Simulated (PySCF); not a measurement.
1-vinylimidazole, C5H6N2.
Geometry (PBE0-D3(BJ)/def2-SVP, Å), atoms numbered from 1 in this order:
```
atom  x, y, z in Å
C1     2.1253    0.2669    0.1318
C2     1.1909   -0.6705    0.2959
N3    -0.1820   -0.5120    0.0983
C4    -0.8798    0.6091   -0.2989
C5    -2.1952    0.2254   -0.3377
N6    -2.3281   -1.0907    0.0211
C7    -1.1177   -1.5015    0.2742
H8     3.1714    0.0222    0.3173
H9     1.8923    1.2851   -0.1850
H10    1.4554   -1.6825    0.6139
H11   -0.3907    1.5546   -0.5129
H12   -3.0565    0.8357   -0.6076
H13   -0.8277   -2.5040    0.5919
```

Linear response at wB97X-D/def2-SVPD (PySCF, frozen core in the response, non-relativistic).

Static isotropic polarisability: 73.86 au (10.94 Å³), principal values 45.4, 73.2, 102.9 au.

Q: What is the polarisability at 1064 nm and at the sodium D line?

A: 74.81 au at 1064 nm (+1.3 %), 77.15 au at 589.3 nm (+4.5 %). The rise at 589.3 nm is 3.48 times that at 1064 nm; a pure ω² law gives 3.26. The lowest singlet lies at 220 nm, shorter than both wavelengths.

Q: What is the isotropic C6 coefficient between two such molecules, C6 = (3/π)∫α(iω)² dω?

A: 2066 au (Eh·bohr⁶) by a ten-point quadrature over imaginary frequencies, which is 1230 eV·Å⁶ or 119 J·nm⁶/mol.

Q: Which effective excitation energy ω̄ makes London's formula C6 = (3/4)α²ω̄ exact here?

A: ω̄ = 4·C6/(3α²) = 0.505 Eh = 13.7 eV. A one-pole form α(ω) = α/(1 − ω²/ω̄²) fitted to the 1064 nm value gives 10.4 eV.

Q: The lowest 6 singlets have (eV, f): 5.64, 0.217; 5.93, 0.246; 6.16, 0.002; 6.93, 0.036; 7.17, 0.175; 7.24, 0.002. What share of the static polarisability do they carry in the sum over states α = Σ f/ω²?

A: 13.39 au, 18.1 % of α; the largest term, 5.19 au, is that of the state at 5.93 eV. Their oscillator strengths add up to 0.68. Higher states carry the rest.

Q: What three-body coefficient follows from the one-pole estimate C9 = (3/4)·α·C6?

A: 114000 au. This is an estimate from the two numbers above, not a computed integral.

Q: How anisotropic is the static polarisability, by Δα² = ½[(α1 − α2)² + (α2 − α3)² + (α3 − α1)²]?

A: Δα = 49.8 au, or 0.67 of the isotropic value.

Q: What molar refraction at the D line follows from R = (4π/3)·N_A·α′, with α′ the polarisability volume?

A: α′ = 11.43 Å³ gives R = 28.84 cm³/mol, for isolated, non-vibrating species.

Q: What does −C6/R⁶ come to at R = 10 Å between centres?

A: -120 J/mol. This is the leading, orientation-averaged term; C8 and higher terms are left out.

One conformer stands for the species.

wB97X-D is run here without its empirical dispersion term; that term would change no orbital, density or response property at a fixed geometry.

The TDDFT wB97X-D/def2-SVPD run behind this (13 atoms in its input) took 46 s (wall time) on one thread (processor not recorded).
